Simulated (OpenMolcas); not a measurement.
Pa4+ with 6 ligands (fluoride) in trigonal prismatic coordination (D3h), a polar angle of 50.1° against the regular 49.1°. A charge of +0.333 e stands 2.8 Å behind each ligand. Ligand basis ANO-RCC-VDZP.

* Program: OpenMolcas 26.06
* Method: SS-CASPT2, IPEA 0.25 Eh, imaginary shift 0.1 Eh (closed shells correlated: 6s 6p and the ligand valence shells)
* Basis: ANO-RCC-VDZP [8s7p5d3f1g]
* Scalar Hamiltonian: DKH2, point nucleus
* Active space: 1 electron in 7 orbitals (5f)
* State averaging: 2S+1 = 2 odd, 7 roots
* Spin-orbit coupling: state interaction with AMFI integrals over the reference wave functions

All ligands move together. At R = 2.17 Å the width of the lowest J multiplet is 3903 cm-1, and at R = 2.21 Å it is 3416 cm-1.

Task: A third run gives 2566 cm-1. What distance was it run at?

Result: With a power law R^-n the two known points give n = -ln(3416 / 3903) / ln(2.21 / 2.17) = 7.30. Then R = 2.17 × (3903 / 2566)^(1/7.30) = 2.298 Å. The run was at 2.33 Å, so the estimate is off by -0.032 Å.

Roots that are degenerate in the reference are averaged as groups; the widest CASPT2 spread within a group is 150 cm-1 (the 2-fold group of multiplicity 2 near 5270 cm-1 above the lowest state of its run, R = 2.17). Shifts and gaps below about the spread of the groups concerned are not significant. Over all roots computed the reference weight is 0.71 in R = 2.17, 0.71 in R = 2.21, 0.71 in R = 2.33; a low but even weight reflects the number of correlated electrons. Splittings of an f shell from a small cluster at a set distance can be off by tens of per cent, mostly too small. No measured value stands beside these numbers; the geometry was imposed, not optimised, and the real ion may take another.

Timing: 3 timed runs behind this (inputs of 7 atoms) needed 95 s to 1.9 min of wall time each, on one thread of Arm Neoverse V1 or Arm Neoverse V2. Launch command: `OMP_NUM_THREADS=1 MOLCAS_MEM=2457 MOLCAS_PROJECT=a pymolcas a.inp > a.log`. The hosts were shared with other jobs.
